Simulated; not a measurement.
The numbers below are computed, except where a source is named.
All-electron atom: Es IV in [Rn] 5f10.

Code: a radial shooting solver on a logarithmic mesh with Libxc functionals. Model: non-relativistic Kohn-Sham, Wu-Cohen GGA, spin-polarised, spherical densities, point nucleus; open shells are filled with parallel spins first (spin-orbit coupling, left out, can overturn this in heavy ions); relativity is left out, which matters for an element this heavy.

Energy parts (eV):
total: -831222.40
kinetic: 831068.26
electron-nucleus: -1969834.85
Hartree: 320863.49
exchange-correlation: -13319.30

Orbitals (lengths in bohr, moments of r in powers of bohr; r(max) is where P^2 peaks):
| orbital | occ. | eigenvalue (eV) | r(max) | <r> | <1/r> |
|---|---|---|---|---|---|
| 1s up | 1 | -117008.2 | 0.01014 | 0.01527 | 98.43 |
| 1s down | 1 | -117008.2 | 0.01014 | 0.01527 | 98.43 |
| 2s up | 1 | -20619.42 | 0.05475 | 0.06372 | 23.42 |
| 2s down | 1 | -20619.35 | 0.05475 | 0.06372 | 23.42 |
| 2p up | 3 | -20002.36 | 0.04233 | 0.05368 | 23.47 |
| 2p down | 3 | -20002.32 | 0.04233 | 0.05368 | 23.47 |
| 3s up | 1 | -5340.103 | 0.1473 | 0.1577 | 9.282 |
| 3s down | 1 | -5339.305 | 0.1473 | 0.1577 | 9.282 |
| 3p up | 3 | -5032.850 | 0.1378 | 0.1493 | 9.252 |
| 3p down | 3 | -5032.112 | 0.1378 | 0.1493 | 9.252 |
| 3d up | 5 | -4457.858 | 0.1070 | 0.1290 | 9.212 |
| 3d down | 5 | -4457.308 | 0.1070 | 0.1289 | 9.213 |
| 4s up | 1 | -1416.154 | 0.3182 | 0.3322 | 4.266 |
| 4s down | 1 | -1415.829 | 0.3182 | 0.3322 | 4.266 |
| 4p up | 3 | -1270.488 | 0.3142 | 0.3304 | 4.195 |
| 4p down | 3 | -1270.144 | 0.3142 | 0.3303 | 4.195 |
| 4d up | 5 | -997.6316 | 0.3006 | 0.3239 | 4.056 |
| 4d down | 5 | -997.2280 | 0.3006 | 0.3238 | 4.056 |
| 4f up | 7 | -616.5518 | 0.2512 | 0.3056 | 3.846 |
| 4f down | 7 | -615.9313 | 0.2513 | 0.3056 | 3.846 |
| 5s up | 1 | -331.0626 | 0.6414 | 0.6720 | 2.028 |
| 5s down | 1 | -328.5618 | 0.6407 | 0.6712 | 2.031 |
| 5p up | 3 | -271.9243 | 0.6570 | 0.6958 | 1.940 |
| 5p down | 3 | -269.3515 | 0.6563 | 0.6950 | 1.943 |
| 5d up | 5 | -166.9362 | 0.6946 | 0.7592 | 1.744 |
| 5d down | 5 | -164.2504 | 0.6936 | 0.7586 | 1.746 |
| 5f up | 7 | -43.1329 | 0.8075 | 1.010 | 1.297 |
| 5f down | 3 | -40.6080 | 0.8071 | 1.021 | 1.288 |
| 6s up | 1 | -66.0325 | 1.366 | 1.496 | 0.8615 |
| 6s down | 1 | -64.5546 | 1.374 | 1.509 | 0.8522 |
| 6p up | 3 | -49.2023 | 1.487 | 1.661 | 0.7692 |
| 6p down | 3 | -48.0278 | 1.499 | 1.680 | 0.7588 |
| 6d up | 0 | -24.8807 | 1.903 | 2.239 | 0.5614 |
| 6d down | 0 | -24.3296 | 1.931 | 2.276 | 0.5504 |
| 7s up | 0 | -20.4909 | 3.166 | 3.384 | 0.3709 |
| 7s down | 0 | -20.2891 | 3.197 | 3.413 | 0.3679 |

The highest occupied level is 5f down at -40.608 eV. Spin moment in Bohr magnetons: 4. The density falls to 0.001 e/bohr^3 at r = 3.40 bohr. Summed over all electrons, <r^2> = 50.95 bohr^2, which gives a Langevin (diamagnetic) susceptibility term of -40.4 x 10^-6 cm^3/mol. The electron density at the nucleus is 7.02e+05 e/bohr^3.

The run behind this took 0.28 s of wall time on one thread (processor not recorded).
